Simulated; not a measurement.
All-electron atom: At+ in [Hg] 6p4 (the NIST ground configuration).

Calculated with a radial shooting solver on a logarithmic mesh with Libxc functionals: scalar-relativistic Kohn-Sham, LDA (Slater exchange, Perdew-Wang correlation), spin-polarised, spherical densities, point nucleus; open shells are filled with parallel spins first (spin-orbit coupling, left out, can overturn this in heavy ions).

Energy parts (Ry):
| part | energy |
|---|---|
| total | -45711.1688 |
| kinetic | 52245.1309 |
| electron-nucleus | -114538.4060 |
| Hartree | 17380.0408 |
| exchange-correlation | -797.9344 |

Orbitals (lengths in bohr, moments of r in powers of bohr; r(90%) holds 90 % of the orbital's charge):
| orbital | occ. | eigenvalue (Ry) | r(90%) | <r> | <r^2> |
|---|---|---|---|---|---|
| 1s up | 1 | -7047.052 | 0.0281 | 0.01529 | 0.0003251 |
| 1s down | 1 | -7047.049 | 0.0281 | 0.01529 | 0.0003251 |
| 2s up | 1 | -1278.189 | 0.100 | 0.06431 | 0.004911 |
| 2s down | 1 | -1278.188 | 0.100 | 0.06431 | 0.004911 |
| 2p up | 3 | -1087.262 | 0.0961 | 0.05884 | 0.004239 |
| 2p down | 3 | -1087.260 | 0.0961 | 0.05884 | 0.004239 |
| 3s up | 1 | -312.3378 | 0.244 | 0.1660 | 0.03153 |
| 3s down | 1 | -312.3359 | 0.244 | 0.1660 | 0.03153 |
| 3p up | 3 | -258.1976 | 0.252 | 0.1686 | 0.03297 |
| 3p down | 3 | -258.1955 | 0.252 | 0.1686 | 0.03297 |
| 3d up | 5 | -205.5149 | 0.237 | 0.1529 | 0.02733 |
| 3d down | 5 | -205.5129 | 0.237 | 0.1529 | 0.02733 |
| 4s up | 1 | -74.01116 | 0.520 | 0.3634 | 0.1490 |
| 4s down | 1 | -74.00808 | 0.520 | 0.3634 | 0.1490 |
| 4p up | 3 | -56.28292 | 0.562 | 0.3887 | 0.1716 |
| 4p down | 3 | -56.27959 | 0.562 | 0.3887 | 0.1716 |
| 4d up | 5 | -36.56839 | 0.604 | 0.4066 | 0.1906 |
| 4d down | 5 | -36.56473 | 0.604 | 0.4066 | 0.1906 |
| 4f up | 7 | -14.98432 | 0.657 | 0.4178 | 0.2072 |
| 4f down | 7 | -14.98035 | 0.657 | 0.4178 | 0.2072 |
| 5s up | 1 | -14.38838 | 1.12 | 0.7878 | 0.6946 |
| 5s down | 1 | -14.38000 | 1.12 | 0.7877 | 0.6944 |
| 5p up | 3 | -9.25635 | 1.28 | 0.8948 | 0.9012 |
| 5p down | 3 | -9.24673 | 1.28 | 0.8943 | 0.8999 |
| 5d up | 5 | -3.58654 | 1.67 | 1.124 | 1.450 |
| 5d down | 5 | -3.56635 | 1.66 | 1.119 | 1.437 |
| 6s up | 1 | -2.10309 | 2.77 | 1.919 | 4.135 |
| 6s down | 1 | -2.02894 | 2.76 | 1.912 | 4.108 |
| 6p up | 3 | -1.11470 | 3.60 | 2.461 | 6.850 |
| 6p down | 1 | -1.03368 | 3.66 | 2.482 | 6.998 |
| 7s up | 0 | -0.41382 | 6.97 | 4.849 | 26.36 |
| 7s down | 0 | -0.38957 | 7.21 | 5.008 | 28.11 |
| 6d up | 0 | -0.29399 | 6.65 | 4.371 | 22.13 |
| 6d down | 0 | -0.25541 | 7.27 | 4.731 | 26.08 |
| 5f up | 0 | -0.06974 | 21.7 | 13.87 | 226.6 |
| 5f down | 0 | -0.06813 | 22.6 | 14.80 | 253.4 |

The highest occupied level is 6p down at -14.064 eV. Spin moment in Bohr magnetons: 2. The density falls to 0.001 e/bohr^3 at r = 4.31 bohr. Summed over all electrons, <r^2> = 63.73 bohr^2, which gives a Langevin (diamagnetic) susceptibility term of -50.5 x 10^-6 cm^3/mol.

Cost: the run behind this took 0.44 s of wall time on one thread (processor not recorded).
